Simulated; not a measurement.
Reactions of C2H6ClFSSi2 (`C=C[SiH](F)S[SiH2]Cl`).

Calculated with an electronic-structure code (gas phase, PBE0-D4/def2-TZVP geometries, no zero-point term in ΔE). CCSD(T)/CBS is the MP2 limit (def2-TZVPP, def2-QZVPP) plus CCSD(T) − MP2 in def2-TZVPP, frozen cores. DFT in def2-TZVPP. For Br, Ge outer-core shells are correlated without core-valence functions, which leaves a few kJ/mol of doubt a bond. Scalar relativity is left out up to krypton. One conformer a species, not always the lowest.

```json
{"reaction": "`C=C[SiH](F)S[SiH2]Cl` + `CC(F)CCl` → `C=C[SiH](Cl)S[SiH2]Cl` + `CC(F)CF`", "CCSD(T)/CBS(def2) (eV)": "0.68"}
{"reaction": "`C=C[SiH](F)S[SiH2]Cl` + `Cl[SiH2][GeH3]` → `C=C[SiH](F)[GeH3]` + `Cl[SiH2]S[SiH2]Cl`", "CCSD(T)/CBS(def2) (eV)": "0.16"}
{"reaction": "`C=C[SiH](F)S[SiH2]Cl` + `BNC` → `BN(C)C=C` + `F[SiH2]S[SiH2]Cl`", "CCSD(T)/CBS(def2) (eV)": "?"}
{"reaction": "`C=C[SiH](F)S[SiH2]Cl` + HBr → `C=CBr` + `F[SiH2]S[SiH2]Cl`", "CCSD(T)/CBS(def2) (eV)": "0.68"}
{"reaction": "`C=C[SiH](F)S[SiH2]Cl` + `C[O][Al]([Cl])[Cl]` → `CO[SiH](F)S[SiH2]Cl` + `C=[CH][Al]([Cl])[Cl]`", "CCSD(T)/CBS(def2) (eV)": "0.15"}
```

(1) Fill in the missing values. (Estimate.)

Largest T1 diagnostic: 0.013, for `BN(C)C=C`.

## Answers

(1) Computed: `C=C[SiH](F)S[SiH2]Cl` + `BNC` → `BN(C)C=C` + `F[SiH2]S[SiH2]Cl`: +0.43 eV.

Wall times of runs on species here: PBE0-D4/def2-TZVP vibrational analysis (9 runs), 3.5 s to 4.3 min each. They ran on 2 to 4 threads of various AMD EPYC, Arm Neoverse and Intel Xeon processors (where recorded), plus one NVIDIA H100 GPU for one of the runs. Some shared hosts and GPUs; development build.
